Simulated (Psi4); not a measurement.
The Psi4 input:
```
memory 2 GB

molecule mol {
-1 2
  C    -1.880866   -0.244399    0.198105
  Si   -0.031036    0.229411    0.241736
  Cl    0.942800   -0.932431   -1.179279
  Cl   -0.310547    2.073273   -1.154762
  Cl    0.455317   -1.184321    2.030917
  H    -2.022750   -1.288672    0.467088
  H    -2.444306    0.359935    0.904064
  H    -2.301943   -0.077457   -0.790994
}

set basis 3-21g
set reference uks

energy('pbe')
print_variables()
```

Q: What is the computed <S^2> (PBE/3-21G in Psi4)?

A: 0.751

Q: What is the computed total energy (PBE/3-21G)?

A: -1700.9976 Eh

Q: What nuclear repulsion energy does PBE/3-21G give?

A: 412.1299 Eh

Q: Predict the number of basis functions from PBE/3-21G.

A: 67

A gas-phase anion may not be bound at this level; its values then depend on the basis.

These values belong to the state on which the SCF converged, which isn't shown to be the lowest.
